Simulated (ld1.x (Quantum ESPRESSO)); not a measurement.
**PBE ultrasoft dataset for Np (Z = 93), scalar-relativistic all-electron reference.**

Np (Z = 93), ultrasoft, made with ld1.x (Quantum ESPRESSO) 7.5 (PBE, scalar-relativistic). Core [Xe] 4f14 5d10, reference 5f4 6s2 6p6 6d1 7s2 7p0. Waves: 6s (bound): rcut 1.80, rcutus 2.15 bohr; 7s (bound): rcut 1.80, rcutus 2.15 bohr; 6p (bound): rcut 2.75, rcutus 3.00 bohr; 7p (bound, empty): rcut 2.75, rcutus 3.00 bohr; 6d (bound): rcut 3.55, rcutus 4.40 bohr; 6d channel at 3.5 Ry: rcut 3.55, rcutus 4.40 bohr; 5f (bound): rcut 0.35, rcutus 0.40 bohr; 5f channel at 1 Ry: rcut 0.35, rcutus 0.40 bohr. Local part: all-electron potential smoothed inside 2.95 bohr (lloc = -1). Core correction: Bessel-smoothed model core, default radius (core density twice the valence density). Augmentation charge: PSQ, inside the norm-conserving radii.

Q: Is a potential produced?

A: No. ld1.x (Quantum ESPRESSO) 7.5 stopped with "find_q: too many iterations": no Bessel wave vectors were found that match the logarithmic derivative at the chosen radius. The 5f radius of 0.40 bohr lies inside the outermost node of the all-electron wave at 0.43 bohr.

Timing: the calculation behind this lasted 0.27 s of wall time on one thread (processor not recorded).
